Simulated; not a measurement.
Valence configurations of the neptunium ion Np+ (all share [Rn]). Method: Dirac Kohn-Sham, PBE, spin-unpolarised, spherical densities, point nucleus; open shells fill j = l - 1/2 first; computed with a radial shooting solver on a logarithmic mesh with Libxc functionals. Energies are relative to 5f4 6d1 7s1; eigenvalues in eV.

\begin{tabular}{lrrrrr}
valence & E (eV) & e(5f5/2) & e(6d3/2) & e(7p1/2) & e(7s1/2) \\ \hline
5f4 6d1 7s1 & 0.000 & -10.433 & -8.138 & - & -9.366 \\
5f5 6d1 & 0.474 & -6.331 & -6.352 & - & - \\
5f3 6d1 7s1 7p1 & 6.575 & -16.270 & -10.921 & -7.377 & -11.134 \\
5f3.5 6d1.5 7s1 & 1.420 & -12.052 & -8.655 & - & -9.636 \\
5f3 6d2 7s1 & 3.408 & -13.736 & -9.171 & - & -9.889 \\
5f5 7s1 & -1.287 & -7.461 & - & - & -8.785 \\
5f3 6d1 7s2 & 2.849 & -15.332 & -10.200 & - & -10.596 \\
5f4 6d1 7p1 & 3.330 & -11.389 & -8.875 & -6.577 & - \\
5f3.5 6d1 7s1 7p0.5 & 2.721 & -13.283 & -9.514 & -6.735 & -10.262 \\
5f6 & 1.239 & -4.199 & - & - & - \\
\end{tabular}

NIST lists [Rn] 5f4 6d1 7s1 as the ground configuration; this level of theory puts 5f5 7s1 lower, by 1.287 eV. The energies are those of spherical spin-averaged densities, not of single terms.

Timing: 10 timed runs behind this took 0.29 to 0.33 s of wall time each (median 0.31 s), on one thread (processor not recorded).
